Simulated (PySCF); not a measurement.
## ¹⁹F chemical shifts

All values are calculated (PySCF 2.14): geometry from GFN2-xTB, shieldings: GIAO PBE0/pcSseg-1. Non-relativistic Hamiltonian, averaged over atoms made equivalent by symmetry, fast rotation or ring inversion, gas phase, a single conformation.

Shieldings were converted by a linear fit to measured shifts: ¹⁹F: δ = 146.13 − 0.903σ +14.6 on sp3 carbon (rms 6.0 ppm, 223 shifts, 7.0 ppm with the 5 outliers that the fit left out vs CFCl3, solution or neat liquid). Occasional misses reach two or three times the rms, and more in compound classes unlike the fitted ones.

(1) Give the ¹⁹F shifts of `FC(F)=C(F)C1CC1`.

(2) Order these by ¹⁹F shift, lowest first.
A. O=C(F)CC(=O)F
B. C#C[C@]1(F)[SiH2]C=C1C#N
C. C=C[C@@H]1OCO[C@H](F)O1
D. CCCO[C@@H](C)OC(F)(F)F

## Answers

(1) 
```tsv
compound	environment	δ (ppm)
[F:1][C:2]([F:3])=[C:4]([F:5])[CH:6]1[CH2:7][CH2:8]1	F3: vinylic fluorine	-103.9
[F:1][C:2]([F:3])=[C:4]([F:5])[CH:6]1[CH2:7][CH2:8]1	F1: vinylic fluorine	-130.6
[F:1][C:2]([F:3])=[C:4]([F:5])[CH:6]1[CH2:7][CH2:8]1	F5: vinylic fluorine	-196.1
```

(2) B (-159.4 ppm, fluorine on an sp3 carbon), C (-68.4 ppm, fluorine on an sp3 carbon), D (-58.1 ppm, fluorine of an OCF3 group), A (45.1 ppm, fluorine bonded to C).

Timing: 5 timed runs behind this (PBE0/pcSseg-1 NMR shielding; inputs of 9 to 22 atoms) needed 12 to 46 s of wall time each (median 26 s), on one thread of Arm Neoverse V1 (where recorded). Some hosts were shared with other jobs.
